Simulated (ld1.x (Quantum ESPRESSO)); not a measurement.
calcium: excitation energies, all-electron against PAW

ld1.x (Quantum ESPRESSO) 7.5 input, shortened:

```
&input
   title='Ca', zed=20., rel=2, dft='PBE', iswitch=3,
   config='[Ar] 3d0.5 4s1.5 4p0', rel_dist='average'
 /
 &inputp
   pseudotype=3, lpaw=.true., tm=.true., lloc=-1, rcloc=2.60,
   nlcc=.true., new_core_ps=.true., rcore=1.80,
   which_augfun='PSQ', rmatch_augfun_nc=.true.
 /
6
3S  1  0   2.00   0.00  1.95  2.35  0.0
4S  2  0   1.50   0.00  1.95  2.35  0.0
3P  2  1   6.00   0.00  1.75  1.85  0.0
4P  3  1   0.00   0.00  1.75  1.85  0.0
3D  3  2   0.50   0.00  2.85  3.05  0.0
3D  3  2   0.00   0.40  2.85  3.05  0.0
 &test
   configts(1)='3s2 3p6 3d0.5 4s1.5 4p0'
 /
```

Open shells are filled in proportion to 2j + 1 (rel_dist='average').

Energies are relative to the spin-unpolarised reference configuration 3s2 3p6 3d0.5 4s1.5 4p0; without spin polarisation the order of configurations can differ from experiment. Not all tests gave a result: test run stopped at test 4 of 7 (negative rho).

| valence configuration | charge | ΔE all-electron (eV) | error AE − PS (meV) |
| --- | --- | --- | --- |
| 3s2 3p6 3d0 4s2 4p0 | 0 | -1.053 | +0.7 |
| 3s2 3p6 3d0 4s1 4p0 | +1 | 5.256 | +3.1 |
| 3s2 3p6 3d0 4s0 4p0 | +2 | 17.077 | +0.1 |

Levels in the configuration 3s2 3p6 3d0 4s2 4p0:

```tsv
level	all-electron (eV)	pseudo (eV)
3s j=1/2	-47.086	-47.072
3p j=1/2	-28.261	-28.249
3p j=3/2	-27.877	-27.865
4s j=1/2	-3.766	-3.765
```

The ghost test of this file was not conclusive.

Run time: the run behind this took 4.1 s of wall time on one thread (processor not recorded).
